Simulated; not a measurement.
## Ligand exchange: CBr3Cl + C2H5FZn → CBr3F + C2H5ClZn

Species: CBr3Cl `ClC(Br)(Br)Br`, singlet; C2H5FZn `C[CH2][Zn][F]`, singlet; CBr3F (tribromofluoromethane) `FC(Br)(Br)Br`, singlet; C2H5ClZn `C[CH2][Zn][Cl]`, singlet. The partners trade Cl for F: C–Cl and Zn–F bonds give way to C–F and Zn–Cl.

Shapes, held fixed at every level: PBE0-D4/def2-TZVP. Programs: an electronic-structure code. The zero-point and thermal change to 298 K, harmonic and unscaled (PBE0-D4/def2-TZVP), is +2.0 kJ/mol.

```tsv
level	kind	ΔH(298 K) (kJ/mol)
HF/def2-SVP	Hartree–Fock	-107.3
HF/def2-TZVPP	Hartree–Fock	-100.1
SPW92/def2-TZVPP	LDA	-72.8
PBE-D4/def2-TZVPP	GGA	-65.2
r2SCAN0-D4/def2-TZVPP	global hybrid	-81.6
wB97X-V/def2-TZVPP	range-separated hybrid	-72.8
wB97M-V/def2-TZVPP	range-separated hybrid	-73.0
```

wB97M-V/def2-TZVPP gives ΔH(298 K) = -73.0 kJ/mol; the levels span -107.3 to -65.2. The median of the levels is -73.0. No measured value is set beside it here. Relativity is left out for Br, Zn.

Time and hardware: 32 timed runs behind this (inputs of 5 to 9 atoms) needed 1 s to 3.2 min of wall time each (median 6.8 s), on 2 to 4 threads of various AMD EPYC and Arm Neoverse processors, plus one NVIDIA H100 GPU for 3 of the runs. The hosts and some GPUs were shared with other jobs. The program was a development build.
